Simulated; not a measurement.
Task: Sg II, configuration [Rn] 5f14 6d3 7s2. Method: Dirac Kohn-Sham, PBEsol, spin-unpolarised, spherical densities, finite nucleus; open shells are shared between the two j in proportion to 2j + 1; Fermi nuclear charge, rms radius 5.97 fm (estimated from 0.836 A^(1/3) + 0.57 fm); computed with a radial shooting solver on a logarithmic mesh with Libxc functionals. Some entries of the table are withheld. Estimate them.

orbital,occ.,eigenvalue (eV),r(max) (bohr)
1s1/2,2,-165075.0,0.006084
2s1/2,2,-32671.08,0.03846
2p1/2,2,-31743.15,0.02596
2p3/2,4,-23776.58,0.03693
3s1/2,2,-8614.705,0.1098
3p1/2,2,-8170.216,0.1004
3p3/2,4,-6268.644,0.1218
3d3/2,4,-5570.734,0.09254
3d5/2,6,-5223.946,0.09793
4s1/2,2,-2381.627,0.2432
4p1/2,2,(1),0.2377
4p3/2,4,(2),0.2775
4d3/2,4,-1305.923,0.2636
4d5/2,6,-1215.645,0.2742
4f5/2,6,-776.5024,0.2262
4f7/2,8,-750.5943,0.2307
5s1/2,2,-583.9698,0.4888
5p1/2,2,-492.2675,0.4956
5p3/2,4,-347.6092,0.5727
5d3/2,4,-213.7314,0.5984
5d5/2,6,-192.7180,0.6215
6s1/2,2,-99.0804,1.001
6p1/2,2,-69.3207,1.067
6p3/2,4,-44.0832,1.275
5f5/2,6,-40.4643,0.6979
5f7/2,8,-36.7592,0.7125
7s1/2,2,(3),2.450
6d3/2,1.2,-12.8983,1.647
6d5/2,1.8,-11.2941,1.755

Result: 
(1) 4p1/2 eigenvalue (eV): -2168.919
(2) 4p3/2 eigenvalue (eV): -1639.365
(3) 7s1/2 eigenvalue (eV): -14.2401

Cost: the calculation behind this took 0.29 s on one thread (processor not recorded).
